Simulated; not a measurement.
`C[N]([SiH3])[ZnH]` → `[CH3][Zn][SiH2]N`  (isomerisation)

Program: an electronic-structure code. Geometries: PBE0-D4/def2-TZVP. ΔE: electronic, gas phase. CCSD(T)/CBS is the MP2 limit (def2-TZVPP, def2-QZVPP) plus CCSD(T) − MP2 in def2-TZVPP, frozen cores. Scalar relativity is left out up to krypton. Each species was taken in one conformer, which may not be the lowest.

| species | CCSD(T)/CBS(def2) energy (Eh) |
| --- | --- |
| `C[N]([SiH3])[ZnH]` | -2164.42679 |
| `[CH3][Zn][SiH2]N` | -2164.44518 |

(1) Work out ΔE.

Largest T1 diagnostic among the species: 0.015.

Answers

(1) ΔE = (-2164.44518) − (-2164.42679) = -0.01839 Eh = -48.3 kJ/mol.

Leaving LDA and LC-ωPBE aside and taking each functional with its dispersion term where it has one, the values, not all of them listed here, spread over 16.1 kJ/mol, from PBE-D4 to CAM-B3LYP-D4. LDA lies +12.8 kJ/mol from PBE without D4. At CCSD(T), def2-SVP lies +25.5 kJ/mol from the extrapolated value and def2-TZVPP +8.1 kJ/mol.

Wall-clock times of runs on species here: PBE0-D4/def2-TZVP vibrational analysis (2 runs), 85 s to 2.3 min each. They ran on 4 threads of Arm Neoverse V2 or Intel Xeon 6985P-C. Shared hosts; development build.
